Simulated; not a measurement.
The numbers below are computed, except where a source is named.
All-electron atom: Rn+ in [Hg] 6p5.

Code: a radial shooting solver on a logarithmic mesh with Libxc functionals. Model: Dirac Kohn-Sham, PBEsol, spin-unpolarised, spherical densities, finite nucleus; open shells fill j = l - 1/2 first; Fermi nuclear charge, rms radius 5.6915 fm.

Energy parts (eV):
part                       energy
total                  -642338.61
kinetic                 760815.74
electron-nucleus      -1635755.87
Hartree                 243971.34
exchange-correlation    -11369.82

Orbitals (lengths in bohr, moments of r in powers of bohr; <r^-3> diverges for s and p1/2; r(max) is where P^2 peaks):
[
 {"orbital": "1s1/2", "occ.": "2", "eigenvalue (eV)": "-98331.69", "<r>": "0.01505", "<r^-3>": "-", "r(max)": "0.009130", "<r^2>": "0.0003156"},
 {"orbital": "2s1/2", "occ.": "2", "eigenvalue (eV)": "-17897.83", "<r>": "0.06255", "<r^-3>": "-", "r(max)": "0.05367", "<r^2>": "0.004700"},
 {"orbital": "2p1/2", "occ.": "2", "eigenvalue (eV)": "-17231.70", "<r>": "0.05103", "<r^-3>": "-", "r(max)": "0.03890", "<r^2>": "0.003279"},
 {"orbital": "2p3/2", "occ.": "4", "eigenvalue (eV)": "-14482.72", "<r>": "0.06046", "<r^-3>": "27690", "r(max)": "0.04708", "<r^2>": "0.004453"},
 {"orbital": "3s1/2", "occ.": "2", "eigenvalue (eV)": "-4395.381", "<r>": "0.1626", "<r^-3>": "-", "r(max)": "0.1511", "<r^2>": "0.03041"},
 {"orbital": "3p1/2", "occ.": "2", "eigenvalue (eV)": "-4090.675", "<r>": "0.1533", "<r^-3>": "-", "r(max)": "0.1404", "<r^2>": "0.02748"},
 {"orbital": "3p3/2", "occ.": "4", "eigenvalue (eV)": "-3469.004", "<r>": "0.1704", "<r^-3>": "6671", "r(max)": "0.1568", "<r^2>": "0.03372"},
 {"orbital": "3d3/2", "occ.": "4", "eigenvalue (eV)": "-2970.136", "<r>": "0.1475", "<r^-3>": "1178", "r(max)": "0.1212", "<r^2>": "0.02554"},
 {"orbital": "3d5/2", "occ.": "6", "eigenvalue (eV)": "-2839.922", "<r>": "0.1526", "<r^-3>": "940.3", "r(max)": "0.1257", "<r^2>": "0.02722"},
 {"orbital": "4s1/2", "occ.": "2", "eigenvalue (eV)": "-1054.063", "<r>": "0.3566", "<r^-3>": "-", "r(max)": "0.3381", "<r^2>": "0.1437"},
 {"orbital": "4p1/2", "occ.": "2", "eigenvalue (eV)": "-919.3606", "<r>": "0.3564", "<r^-3>": "-", "r(max)": "0.3348", "<r^2>": "0.1447"},
 {"orbital": "4p3/2", "occ.": "4", "eigenvalue (eV)": "-763.0016", "<r>": "0.3917", "<r^-3>": "1689", "r(max)": "0.3675", "<r^2>": "0.1743"},
 {"orbital": "4d3/2", "occ.": "4", "eigenvalue (eV)": "-543.9585", "<r>": "0.3925", "<r^-3>": "274.6", "r(max)": "0.3570", "<r^2>": "0.1778"},
 {"orbital": "4d5/2", "occ.": "6", "eigenvalue (eV)": "-514.8208", "<r>": "0.4035", "<r^-3>": "213.8", "r(max)": "0.3667", "<r^2>": "0.1876"},
 {"orbital": "4f5/2", "occ.": "6", "eigenvalue (eV)": "-228.7941", "<r>": "0.4044", "<r^-3>": "49.66", "r(max)": "0.3185", "<r^2>": "0.1938"},
 {"orbital": "4f7/2", "occ.": "8", "eigenvalue (eV)": "-221.7519", "<r>": "0.4102", "<r^-3>": "46.84", "r(max)": "0.3229", "<r^2>": "0.1992"},
 {"orbital": "5s1/2", "occ.": "2", "eigenvalue (eV)": "-209.6450", "<r>": "0.7696", "<r^-3>": "-", "r(max)": "0.7208", "<r^2>": "0.6630"},
 {"orbital": "5p1/2", "occ.": "2", "eigenvalue (eV)": "-160.7219", "<r>": "0.8112", "<r^-3>": "-", "r(max)": "0.7488", "<r^2>": "0.7403"},
 {"orbital": "5p3/2", "occ.": "4", "eigenvalue (eV)": "-127.9448", "<r>": "0.8956", "<r^-3>": "350.6", "r(max)": "0.8228", "<r^2>": "0.9022"},
 {"orbital": "5d3/2", "occ.": "4", "eigenvalue (eV)": "-57.6921", "<r>": "1.057", "<r^-3>": "42.69", "r(max)": "0.9208", "<r^2>": "1.279"},
 {"orbital": "5d5/2", "occ.": "6", "eigenvalue (eV)": "-53.2590", "<r>": "1.092", "<r^-3>": "32.58", "r(max)": "0.9478", "<r^2>": "1.366"},
 {"orbital": "6s1/2", "occ.": "2", "eigenvalue (eV)": "-30.4589", "<r>": "1.842", "<r^-3>": "-", "r(max)": "1.643", "<r^2>": "3.808"},
 {"orbital": "6p1/2", "occ.": "2", "eigenvalue (eV)": "-18.7425", "<r>": "2.151", "<r^-3>": "-", "r(max)": "1.860", "<r^2>": "5.236"},
 {"orbital": "6p3/2", "occ.": "3", "eigenvalue (eV)": "-14.7795", "<r>": "2.437", "<r^-3>": "40.60", "r(max)": "2.097", "<r^2>": "6.726"}
]

The highest occupied level is 6p3/2 at -14.779 eV. The electron density at the nucleus is 3.755e+06 e/bohr^3.

Run time: the run behind this needed 0.16 s on one thread (processor not recorded).
